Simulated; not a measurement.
Results of a calculation; reference values are marked as such.
Q: Coherent X-ray form factor from a spherical all-electron density. Code: a radial shooting solver on a logarithmic mesh with Libxc functionals. Model: scalar-relativistic Kohn-Sham, r2SCAN, spin-polarised, spherical densities, finite nucleus; meta-GGA in the generalised Kohn-Sham scheme; Fermi nuclear charge, rms radius of each element as measured or else 0.836 A^(1/3) + 0.57 fm.

sin(theta)/lambda (1/angstrom),f0 (electrons)
0.05,104.188
0.1,101.866
0.15,98.338
0.2,94.006
0.25,89.273
0.3,84.465
0.4,75.424
0.5,67.652
0.6,61.137
0.8,51.007
1,43.613
1.25,36.913
1.5,31.892
2,24.091

The species is in the configuration that NIST lists as its ground one. Which atom or ion scatters so?

A: The darmstadtium ion Ds5+, [Rn] 5f14 6d5. Extrapolating in s^2 from the first two rows gives f0(0) = 105.0, near the electron count 105; among species with that count, the fall with angle is slower the higher Z, and the table is that of Z = 110; from so few rows the species is fixed only to a neighbour or two.

Cost: the run behind this needed 0.2 s on one thread (processor not recorded).
